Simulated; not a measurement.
Results of a calculation; reference values are marked as such.
Xe+, configuration [Kr] 4d10 5s2 5p5.

Level of theory: Dirac Kohn-Sham, PBE, spin-unpolarised, spherical densities, point nucleus; open shells are shared between the two j in proportion to 2j + 1; speed of light set to 205.554 atomic units (1.5 times the physical value, a model run) (a radial shooting solver on a logarithmic mesh with Libxc functionals).

Energy parts (hartree):
| part | energy |
|---|---|
| total | -7325.62213 |
| kinetic | 7513.03484 |
| electron-nucleus | -17541.25504 |
| Hartree | 2885.98456 |
| exchange-correlation | -183.38648 |

Orbitals (lengths in bohr, moments of r in powers of bohr; r(max) is where P^2 peaks; r(90%) holds 90 % of the orbital's charge):
orbital     occ.  eigenvalue (hartree)      <r^4>  r(90%)   r(max)
1s1/2          2             -1232.497  2.656e-06  0.0491  0.01799
2s1/2          2             -189.2837  0.0004600   0.182   0.1004
2p1/2          2             -178.0194  0.0002962   0.163  0.07778
2p3/2          4             -173.0030  0.0003212   0.166  0.07989
3s1/2          2             -38.96958    0.01925   0.461   0.2866
3p1/2          2             -34.24072    0.01831   0.456   0.2731
3p3/2          4             -33.29224    0.01948   0.463   0.2778
3d3/2          4             -24.70419    0.01562   0.439   0.2256
3d5/2          6             -24.49130    0.01594   0.441   0.2269
4s1/2          2              -7.29756     0.5409    1.06   0.6767
4p1/2          2              -5.62071     0.6670    1.11   0.6931
4p3/2          4              -5.43181     0.7102    1.13   0.7035
4d3/2          4              -2.62527      1.313    1.32   0.7447
4d5/2          6              -2.59265      1.343    1.33   0.7483
5s1/2          2              -1.02941      23.24    2.71    1.653
5p1/2    1.66667              -0.63935      45.52    3.20    1.864
5p3/2    3.33333              -0.61804      49.01    3.26    1.897

The highest occupied level is 5p3/2 at -16.818 eV. The density falls to 0.001 e/bohr^3 at r = 4.13 bohr.

Time and hardware: the calculation behind this needed 0.17 s on one thread (processor not recorded).
